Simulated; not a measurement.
Reactions of C4H8Sn (`[SnH3][CH2]C1=CC1`).

Isolated molecules relaxed with PBE0-D4/def2-TZVP; ΔE leaves out vibrations. CBS: MP2 limit from def2 TZ/QZ plus the TZ coupled-cluster correction, frozen cores. This one scheme is used for every species. Functionals use def2-TZVPP. Elements past krypton have def2 core potentials. For Br, Sn outer-core shells are correlated without core-valence functions, which leaves a few kJ/mol of doubt a bond. Scalar relativity is left out up to krypton. Each species was taken in one conformer, which may not be the lowest.

```json
{"reaction": "`[SnH3][CH2]C1=CC1` + H–F → `[F][SnH3]` + `CC1=CC1`", "B2PLYP (eV)": "-0.80", "CCSD(T)/CBS(def2) (eV)": "-0.64"}
{"reaction": "`[SnH3][CH2]C1=CC1` + H₂O → `O[CH2][SnH3]` + `C1=CC1`", "B2PLYP (eV)": "1.01", "CCSD(T)/CBS(def2) (eV)": "1.10"}
{"reaction": "`[SnH3][CH2]C1=CC1` + HBr → `[Br][SnH3]` + `CC1=CC1`", "B2PLYP (eV)": "-1.27", "CCSD(T)/CBS(def2) (eV)": "-1.22"}
{"reaction": "`[SnH3][CH2]C1=CC1` → `C#[C][SnH]([CH3])[CH3]`", "B2PLYP (eV)": "-1.49", "CCSD(T)/CBS(def2) (eV)": "-1.59"}
{"reaction": "`[SnH3][CH2]C1=CC1` + NH₃ → `[NH2][SnH3]` + `CC1=CC1`", "B2PLYP (eV)": "-0.07", "CCSD(T)/CBS(def2) (eV)": "0.00"}
{"reaction": "`[SnH3][CH2]C1=CC1` + H–F → `FCC1=CC1` + `[SnH4]`", "B2PLYP (eV)": "0.71", "CCSD(T)/CBS(def2) (eV)": "0.92"}
{"reaction": "`[SnH3][CH2]C1=CC1` + NH₃ → `N[CH2][SnH3]` + `C1=CC1`", "B2PLYP (eV)": "0.84", "CCSD(T)/CBS(def2) (eV)": "0.86"}
{"reaction": "`[SnH3][CH2]C1=CC1` + H₂ → `C1=CC1` + `[CH3][SnH3]`", "B2PLYP (eV)": "-0.42", "CCSD(T)/CBS(def2) (eV)": "-0.37"}
{"reaction": "`[SnH3][CH2]C1=CC1` + H₂S → `SC1=CC1` + `[CH3][SnH3]`", "B2PLYP (eV)": "0.06", "CCSD(T)/CBS(def2) (eV)": "0.12"}
{"reaction": "`[SnH3][CH2]C1=CC1` + H₂ → `CC1=CC1` + `[SnH4]`", "B2PLYP (eV)": "-0.42", "CCSD(T)/CBS(def2) (eV)": "-0.28"}
```

Largest T1 diagnostic: 0.014, for `[F][SnH3]`.

Wall times of runs on species here (2 to 13 atoms): PBE0-D4/def2-TZVPP single point (19 runs), 0.05 to 2.8 s each on 2 to 4 threads, plus one NVIDIA H100 GPU for 2 of the runs; PBE0-D4/def2-TZVP vibrational analysis (17 runs), 0.15 s to 2.4 min each on 2 to 4 threads. They ran on various AMD EPYC, Arm Neoverse and Intel Xeon processors (where recorded). Some hosts and some GPUs were shared, so the times are rough. The program was a development build.
